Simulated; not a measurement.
Reactions of FH₂O₂Sc (`[OH][Sc]([OH])[F]`).

Program: an electronic-structure code. Geometries: PBE0-D4/def2-TZVP. ΔE: electronic, gas phase. CCSD(T)/CBS is the MP2 limit (def2-TZVPP, def2-QZVPP) plus CCSD(T) − MP2 in def2-TZVPP, frozen cores. This one scheme is used for every species. DFT in def2-TZVPP. B3LYP here is the variant with VWN-RPA as its local correlation; programs differ in this. def2 core potentials past Kr. For Ga, Ge, Nb, Sc, Zr outer-core shells are correlated without core-valence functions, which leaves a few kJ/mol of doubt a bond. Scalar relativity is left out up to krypton. One conformer a species, not always the lowest.

| reaction | B3LYP-D4 (eV) | PBE0-D4 (eV) |
| --- | --- | --- |
| `[OH][Sc]([OH])[F]` + `CC(C)OB(N)N` → `[NH2][Sc]([OH])[OH]` + `CC(C)OB(N)F` | 0.62 | 0.65 |
| `[OH][Sc]([OH])[F]` + `[NH2][Zr]([Cl])([Cl])[Cl]` → `[OH][Sc]([OH])[Cl]` + `[NH2][Zr]([F])([Cl])[Cl]` | -0.14 | -0.14 |
| `[OH][Sc]([OH])[F]` + `C[O][Al]([OH])[O][SiH3]` → `[OH][Sc]([OH])[O][SiH3]` + `C[O][Al]([OH])[F]` | 0.09 | 0.10 |
| `[OH][Sc]([OH])[F]` + `N[CH2][GeH3]` → `[NH2][Sc]([OH])[F]` + `O[CH2][GeH3]` | 0.86 | 0.87 |
| `[OH][Sc]([OH])[F]` + `[CH3][Nb](=[O])([OH])[OH]` → `[CH3][Sc]([OH])[OH]` + `[O]=[Nb]([OH])([OH])[F]` | 0.70 | 0.69 |
| `[OH][Sc]([OH])[F]` + `CN([SiH2]Cl)[SiH](O)F` → `[OH][Sc]([F])[Cl]` + `CN([SiH2]O)[SiH](O)F` | -0.48 | -0.47 |
| `[OH][Sc]([OH])[F]` + `C[O][GaH][CH3]` → `C[O][Sc]([OH])[OH]` + `[CH3][GaH][F]` | 0.14 | 0.16 |

Task: Give the CCSD(T)/CBS values in the same order. (Best estimate.)

Result: Computed: 0.58, -0.14, -0.03, 0.92, 0.69, -0.46, 0.11 eV.

Largest T1 diagnostic: 0.022, for `[O]=[Nb]([OH])([OH])[F]`.

Wall-clock times of runs on species here (5 to 18 atoms): PBE0-D4/def2-TZVPP single point (22 runs), 1.2 to 17 s each on 2 to 4 threads, plus one NVIDIA H100 GPU for 5 of the runs; PBE0-D4/def2-TZVP vibrational analysis (19 runs), 39 s to 5.7 min each on 2 to 4 threads, plus one NVIDIA H100 GPU for 2 of the runs. They ran on various AMD EPYC, Arm Neoverse and Intel Xeon processors (where recorded). Some hosts and some GPUs were shared with other jobs. The program was a development build.
